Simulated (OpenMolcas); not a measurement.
Pa4+ among 3 point charges of -1.5 e arranged as a planar triangle (D3h).

- Program: OpenMolcas
- Method: CASSCF
- Basis: ANO-RCC-VDZP [8s7p5d3f1g]
- Scalar Hamiltonian: DKH2, point nucleus
- Active space: 1 electron in 7 orbitals (5f)
- State averaging: 2S+1 = 2 odd, 7 roots
- Spin-orbit coupling: RASSI with atomic mean-field integrals over the reference wave functions

All point charges move together. At R = 2.73 Å the width of the lowest J multiplet is 2483 cm-1, and at R = 3 Å it is 1917 cm-1.

Question: A third run gives 1503 cm-1. What distance was it run at?

Answer: With a power law R^-n the two known points give n = -ln(1917 / 2483) / ln(3 / 2.73) = 2.74. Then R = 2.73 × (2483 / 1503)^(1/2.74) = 3.279 Å. The run was at 3.27 Å, so the estimate is off by +0.009 Å.

Point charges carry no covalency, so the field is a model and not that of real ligands. No measured value stands beside these numbers.

Timing: 3 timed runs behind this took 3.6 to 3.9 s of wall time each, on one thread of Arm Neoverse V2 (where recorded). Launch command: `OMP_NUM_THREADS=1 MOLCAS_MEM=2252 MOLCAS_PROJECT=a pymolcas a.inp > a.log`. Some hosts were shared with other jobs, which can slow a run.
